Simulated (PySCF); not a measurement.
Bond stretch in LiCl, singlet.

- UHF/aug-cc-pVDZ (PySCF)
- RHF/aug-cc-pVDZ (PySCF)
- UKS-PBE = unrestricted PBE/aug-cc-pVDZ run with PySCF
- RKS-PBE = restricted PBE/aug-cc-pVDZ (PySCF 2.14.0)
- UKS-BLYP = unrestricted BLYP/aug-cc-pVDZ (PySCF 2.14.0)
- RKS-BLYP = restricted BLYP/aug-cc-pVDZ run with PySCF
- UKS-M06-2X = unrestricted M06-2X/aug-cc-pVDZ in PySCF 2.14.0
- RKS-M06-2X = restricted M06-2X/aug-cc-pVDZ in PySCF
- UKS-B3LYP/6-31G* = unrestricted B3LYP/6-31G*, spherical d (PySCF)
- RKS-B3LYP/6-31G* = restricted B3LYP/6-31G*, spherical d (PySCF)
- UKS-B3LYP/6-311+G** = unrestricted B3LYP/6-311+G**, spherical d (PySCF)
- RKS-B3LYP/6-311+G** = PySCF 2.14.0 with restricted B3LYP/6-311+G**, spherical d
- UKS-LDA (SVWN5)/6-31G* = unrestricted LDA (SVWN5)/6-31G*, spherical d in PySCF
- RKS-LDA (SVWN5)/6-31G* = restricted LDA (SVWN5)/6-31G*, spherical d (PySCF 2.14.0)

Scanned distances (Å): 1.49, 1.60, 1.71, 1.83, 1.88, 1.96, 2.01, 2.07, 2.15, 2.23, 2.32, 2.51, 2.73, 3.02, 3.33, 3.65, 4.06, 4.46, 4.95, 5.49, 6.03, 6.98, 7.99.

Question: Where does the unrestricted solution first break spin symmetry (<S²> of 0.01 or more)?

Answer: UHF: between 4.95 and 5.49 Å; UKS-PBE: between 3.65 and 4.06 Å; UKS-BLYP: between 4.06 and 4.46 Å; UKS-M06-2X: between 5.49 and 6.03 Å; UKS-B3LYP/6-31G*: between 4.06 and 4.46 Å; UKS-B3LYP/6-311+G**: between 4.06 and 4.46 Å; UKS-LDA (SVWN5)/6-31G*: between 4.06 and 4.46 Å.

| R / Å | <S²> UHF | E(RHF) − E(UHF) / kcal/mol | <S²> UKS-PBE | E(RKS-PBE) − E(UKS-PBE) / kcal/mol | <S²> UKS-BLYP | E(RKS-BLYP) − E(UKS-BLYP) / kcal/mol | <S²> UKS-M06-2X | E(RKS-M06-2X) − E(UKS-M06-2X) / kcal/mol | <S²> UKS-B3LYP/6-31G* | E(RKS-B3LYP/6-31G*) − E(UKS-B3LYP/6-31G*) / kcal/mol | <S²> UKS-B3LYP/6-311+G** | E(RKS-B3LYP/6-311+G**) − E(UKS-B3LYP/6-311+G**) / kcal/mol | <S²> UKS-LDA (SVWN5)/6-31G* | E(RKS-LDA (SVWN5)/6-31G*) − E(UKS-LDA (SVWN5)/6-31G*) / kcal/mol |
|---|---|---|---|---|---|---|---|---|---|---|---|---|---|---|
| 1.49 | 0.00 | 0.0 | 0.00 | 0.0 | 0.00 | 0.0 | 0.00 | 0.0 | 0.00 | 0.0 | 0.00 | 0.0 | 0.00 | 0.0 |
| 1.60 | 0.00 | 0.0 | 0.00 | 0.0 | 0.00 | 0.0 | 0.00 | 0.0 | 0.00 | 0.0 | 0.00 | 0.0 | 0.00 | 0.0 |
| 1.71 | 0.00 | 0.0 | 0.00 | 0.0 | 0.00 | 0.0 | 0.00 | 0.0 | 0.00 | 0.0 | 0.00 | 0.0 | 0.00 | 0.0 |
| 1.83 | 0.00 | 0.0 | 0.00 | 0.0 | 0.00 | 0.0 | 0.00 | 0.0 | 0.00 | 0.0 | 0.00 | 0.0 | 0.00 | 0.0 |
| 1.88 | 0.00 | 0.0 | 0.00 | 0.0 | 0.00 | 0.0 | 0.00 | 0.0 | 0.00 | 0.0 | 0.00 | 0.0 | 0.00 | 0.0 |
| 1.96 | 0.00 | 0.0 | 0.00 | 0.0 | 0.00 | 0.0 | 0.00 | 0.0 | 0.00 | 0.0 | 0.00 | 0.0 | 0.00 | 0.0 |
| 2.01 | 0.00 | 0.0 | 0.00 | 0.0 | 0.00 | 0.0 | 0.00 | 0.0 | 0.00 | 0.0 | 0.00 | 0.0 | 0.00 | 0.0 |
| 2.07 | 0.00 | 0.0 | 0.00 | 0.0 | 0.00 | 0.0 | 0.00 | 0.0 | 0.00 | 0.0 | 0.00 | 0.0 | 0.00 | 0.0 |
| 2.15 | 0.00 | 0.0 | 0.00 | 0.0 | 0.00 | 0.0 | 0.00 | 0.0 | 0.00 | 0.0 | 0.00 | 0.0 | 0.00 | 0.0 |
| 2.23 | 0.00 | 0.0 | 0.00 | 0.0 | 0.00 | 0.0 | 0.00 | 0.0 | 0.00 | 0.0 | 0.00 | 0.0 | 0.00 | 0.0 |
| 2.32 | 0.00 | 0.0 | 0.00 | 0.0 | 0.00 | 0.0 | 0.00 | 0.0 | 0.00 | 0.0 | 0.00 | 0.0 | 0.00 | 0.0 |
| 2.51 | 0.00 | 0.0 | 0.00 | 0.0 | 0.00 | 0.0 | 0.00 | 0.0 | 0.00 | 0.0 | 0.00 | 0.0 | 0.00 | 0.0 |
| 2.73 | 0.00 | 0.0 | 0.00 | 0.0 | 0.00 | 0.0 | 0.00 | 0.0 | 0.00 | 0.0 | 0.00 | 0.0 | 0.00 | 0.0 |
| 3.02 | 0.00 | 0.0 | 0.00 | 0.0 | 0.00 | 0.0 | 0.00 | 0.0 | 0.00 | 0.0 | 0.00 | 0.0 | 0.00 | 0.0 |
| 3.33 | 0.00 | 0.0 | 0.00 | 0.0 | 0.00 | 0.0 | 0.00 | 0.0 | 0.00 | 0.0 | 0.00 | 0.0 | 0.00 | 0.0 |
| 3.65 | 0.00 | 0.0 | 0.00 | 0.0 | 0.00 | 0.0 | 0.00 | 0.0 | 0.00 | 0.0 | 0.00 | 0.0 | 0.00 | 0.0 |
| 4.06 | 0.00 | 0.0 | 0.03 | 0.0 | 0.00 | 0.0 | 0.00 | 0.0 | 0.00 | 0.0 | 0.00 | 0.0 | 0.00 | 0.0 |
| 4.46 | 0.00 | 0.0 | 0.19 | 0.5 | 0.17 | 0.3 | 0.00 | 0.0 | 0.23 | 0.7 | 0.12 | 0.1 | 0.16 | 0.3 |
| 4.95 | 0.00 | 0.0 | 0.31 | — | 0.31 | — | 0.00 | 0.0 | 0.37 | 2.3 | 0.27 | 1.2 | 0.30 | 1.2 |
| 5.49 | 1.00 | 4.9 | 0.39 | — | 0.39 | — | 0.00 | 0.0 | 0.45 | 3.9 | 0.37 | 2.4 | 0.40 | 2.2 |
| 6.03 | 1.00 | 10.6 | 0.44 | — | 0.44 | — | 0.35 | 0.9 | 0.50 | 5.2 | 0.42 | 3.5 | 0.45 | — |
| 6.98 | 1.01 | 18.3 | 0.49 | — | 0.49 | — | 0.45 | 3.1 | 0.55 | 6.8 | 0.49 | 5.0 | 0.51 | — |
| 7.99 | 1.01 | 24.5 | 0.52 | — | 0.52 | — | 0.51 | 5.0 | 0.59 | 8.0 | 0.53 | 6.2 | 0.54 | — |

A dash means that the run gave no value there, or that the column was ended at a point which the program doubted or which failed a test of continuity chosen for this set; such a test can also cut sound points.
